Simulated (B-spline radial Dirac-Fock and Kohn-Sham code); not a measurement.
# Internal conversion coefficients of Bh at 78.1 keV

Z = 107 (bohrium), transition energy 78.1 keV. Calculated with a radial atomic solver, using a Dirac-Hartree-Slater potential of the neutral atom with a Latter tail (no hole, which puts coefficients of high multipoles low close above an edge), finite nucleus with surface currents. The K shell is not open to conversion at this energy. Subshells that would emit electrons below 1 keV are left out.

```
subshell  electron energy (keV)      E3     E4        E5        M1       M3
      L1                  44.24    70.2    656      5020      30.1     3610
      L2                  45.14    1820  22200    205000      4.95      325
      L3                  53.61     868  11000    109000    0.0816    11600
      M1                  69.12    34.0    466      5400      7.46     1530
      M2                  69.56     670  11600    157000      1.39      166
      M3                  71.59     296   4360     51600    0.0232     4150
      M4                  72.30    23.7   3820    179000   0.00241     66.6
      M5                  72.66    42.1   3490    129000   0.00113     75.4
      N1                  75.59    11.6    175      2240      2.16      502
      N2                  75.81     209   3880     57700     0.405     55.4
      N3                  76.38    90.6   1390     17200   0.00677     1290
      N4                  76.72    8.22   1380     67900  0.000800     24.1
      N5                  76.82    14.8   1260     48400  0.000371     26.8
      N6                  77.26  0.0397   2.22       971  1.03e-05    0.110
      N7                  77.29  0.0134   7.31      1300  8.27e-06  0.00298
   total                           4270  68200  1.10e+06      47.5    24000
```

Task: For a pure E3 transition, what fraction of decays emits a photon?

Result: 1/(1 + α) = 0.000234 with the total α = 4270; the total includes the outer subshells that are not listed.
